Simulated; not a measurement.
All-electron atom: neutral neptunium in [Rn] 5f4 6d1 7s2 (the NIST ground configuration). Calculated with a radial shooting solver on a logarithmic mesh with Libxc functionals: scalar-relativistic Kohn-Sham, PBE, spin-polarised, spherical densities, finite nucleus; open shells are filled with parallel spins first (spin-orbit coupling, left out, can overturn this in heavy ions); Fermi nuclear charge, rms radius 5.7436 fm.

Unscreened Slater integrals over Kohn-Sham orbitals (cm^-1). They are taken over the spin-up orbitals.

| integral | value |
|---|---|
| F0(6d,6d) | 63700 |
| F2(6d,6d) | 32270 |
| F4(6d,6d) | 20985 |
| F0(6d,7s) | 55022 |
| G2(6d,7s) | 21923 |
| F0(6d,5f) | 80651 |
| F2(6d,5f) | 25820 |
| F4(6d,5f) | 13762 |
| G1(6d,5f) | 16700 |
| G3(6d,5f) | 11860 |
| G5(6d,5f) | 8757.0 |
| F0(6d,6p) | 78005 |
| F2(6d,6p) | 33910 |
| G1(6d,6p) | 34937 |
| G3(6d,6p) | 21734 |
| F0(7s,7s) | 50270 |
| F0(7s,5f) | 63484 |
| G3(7s,5f) | 4225.9 |
| F0(7s,6p) | 62067 |
| G1(7s,6p) | 5786.1 |
| F0(5f,5f) | 144440 |
| F2(5f,5f) | 70503 |
| F4(5f,5f) | 45534 |
| F6(5f,5f) | 33241 |
| F0(5f,6p) | 122180 |
| F2(5f,6p) | 56015 |
| G2(5f,6p) | 40022 |
| G4(5f,6p) | 28999 |
| F0(6p,6p) | 111360 |
| F2(6p,6p) | 60776 |

Derived for the open shells (J is the average intra-shell exchange parameter used in DFT+U). 5f: F4/F2 = 0.646, F6/F2 = 0.471, J = (286 F2 + 195 F4 + 250 F6)/6435 = 5805 cm^-1. 6d: Racah B = F2/49 - 5 F4/441 = 420.6 cm^-1, C = 35 F4/441 = 1665 cm^-1, C/B = 3.96, F4/F2 = 0.650, J = (F2 + F4)/14 = 3804 cm^-1.

Cost: the calculation behind this took 0.39 s of wall time on one thread (processor not recorded).
